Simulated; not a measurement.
**A relaxation, step by step**

C2H9NSi, singlet, PBE0-D4/def2-TZVP. Settings:

```yaml
hamiltonian: {xc: pbe0, dispersion: d4}
relax: {f_tol: 0.005, max_steps: 200}
```

Start, a step off a saddle point along its unstable mode:

```
13
angstrom
Si -1.1635 0.2800 0.2183
N 0.6051 0.5503 0.2096
C 1.4964 -0.3595 0.9112
C -1.0438 -0.2237 -1.5385
H 0.1220 0.0955 -1.1236
H -1.4531 -0.7487 1.2581
H -1.8076 1.5724 0.5887
H 0.9173 1.5123 0.2725
H 1.2167 -1.3904 0.6686
H 2.5327 -0.2194 0.5896
H 1.4488 -0.2459 1.9978
H -1.5316 0.4341 -2.2717
H -1.3392 -1.2569 -1.7807
```

```json
{"step": "1", "energy less the last (meV)": "1999.1", "largest force component (eV/Å)": "2.646"}
{"step": "2", "energy less the last (meV)": "1480.0", "largest force component (eV/Å)": "2.370"}
{"step": "3", "energy less the last (meV)": "933.9", "largest force component (eV/Å)": "1.563"}
{"step": "4", "energy less the last (meV)": "568.1", "largest force component (eV/Å)": "1.732"}
{"step": "5", "energy less the last (meV)": "309.2", "largest force component (eV/Å)": "0.863"}
{"step": "6", "energy less the last (meV)": "152.1", "largest force component (eV/Å)": "0.350"}
{"step": "7", "energy less the last (meV)": "107.4", "largest force component (eV/Å)": "0.417"}
{"step": "8", "energy less the last (meV)": "82.6", "largest force component (eV/Å)": "0.298"}
{"step": "9", "energy less the last (meV)": "72.2", "largest force component (eV/Å)": "0.211"}
{"step": "10", "energy less the last (meV)": "60.6", "largest force component (eV/Å)": "0.105"}
{"step": "11", "energy less the last (meV)": "59.4", "largest force component (eV/Å)": "0.446"}
{"step": "12", "energy less the last (meV)": "41.3", "largest force component (eV/Å)": "0.176"}
{"step": "13", "energy less the last (meV)": "20.7", "largest force component (eV/Å)": "0.111"}
{"step": "14 (rejected trial)", "energy less the last (meV)": "72.0", "largest force component (eV/Å)": "0.581"}
{"step": "15", "energy less the last (meV)": "12.0", "largest force component (eV/Å)": "0.042"}
{"step": "16", "energy less the last (meV)": "7.6", "largest force component (eV/Å)": "0.144"}
{"step": "17 (rejected trial)", "energy less the last (meV)": "15.3", "largest force component (eV/Å)": "0.396"}
{"step": "18", "energy less the last (meV)": "4.4", "largest force component (eV/Å)": "0.146"}
{"step": "19", "energy less the last (meV)": "1.6", "largest force component (eV/Å)": "0.056"}
{"step": "20 (rejected trial)", "energy less the last (meV)": "3.0", "largest force component (eV/Å)": "0.205"}
{"step": "21 (rejected trial)", "energy less the last (meV)": "4.5", "largest force component (eV/Å)": "0.165"}
{"step": "22", "energy less the last (meV)": "0.9", "largest force component (eV/Å)": "0.017"}
{"step": "23", "energy less the last (meV)": "0.5", "largest force component (eV/Å)": "0.042"}
{"step": "24", "energy less the last (meV)": "0.3", "largest force component (eV/Å)": "0.030"}
{"step": "25", "energy less the last (meV)": "0.1", "largest force component (eV/Å)": "0.012"}
{"step": "26", "energy less the last (meV)": "0.0", "largest force component (eV/Å)": "0.006"}
{"step": "27", "energy less the last (meV)": "0.0", "largest force component (eV/Å)": "0.003"}
```

Step 9, positions (Å) and forces (eV/Å):

| atom | x | y | z | Fx | Fy | Fz |
| --- | --- | --- | --- | --- | --- | --- |
| Si1 | -0.999 | 0.369 | 0.184 | 0.098 | 0.086 | 0.141 |
| N2 | 0.602 | 0.702 | 0.721 | 0.097 | -0.041 | -0.156 |
| C3 | 1.624 | -0.297 | 0.958 | -0.211 | 0.033 | -0.024 |
| C4 | -1.084 | -0.321 | -1.559 | 0.077 | -0.035 | 0.054 |
| H5 | -0.081 | -0.594 | -1.897 | -0.012 | -0.001 | -0.064 |
| H6 | -1.666 | -0.602 | 1.103 | -0.051 | -0.030 | -0.017 |
| H7 | -1.719 | 1.670 | 0.253 | 0.001 | 0.011 | 0.054 |
| H8 | 0.826 | 1.614 | 1.079 | -0.062 | 0.004 | 0.011 |
| H9 | 1.369 | -1.207 | 0.406 | 0.046 | -0.037 | 0.080 |
| H10 | 2.608 | 0.019 | 0.600 | -0.004 | 0.074 | -0.039 |
| H11 | 1.723 | -0.564 | 2.019 | -0.017 | -0.049 | -0.043 |
| H12 | -1.489 | 0.419 | -2.252 | 0.072 | 0.034 | -0.020 |
| H13 | -1.714 | -1.209 | -1.615 | -0.035 | -0.049 | 0.023 |

Last step (27):

Si1  (-1.025, 0.337, 0.231)
N2  (0.578, 0.769, 0.683)
C3  (1.656, -0.185, 0.822)
C4  (-1.060, -0.403, -1.482)
H5  (-0.474, -1.324, -1.531)
H6  (-1.663, -0.652, 1.157)
H7  (-1.815, 1.597, 0.296)
H8  (0.680, 1.575, 1.280)
H9  (1.570, -0.955, 0.051)
H10  (2.627, 0.297, 0.680)
H11  (1.671, -0.698, 1.794)
H12  (-0.659, 0.296, -2.219)
H13  (-2.086, -0.653, -1.763)
(Å)

The run took about 53 s on 4 CPU threads of an Arm Neoverse V2 (shared host).
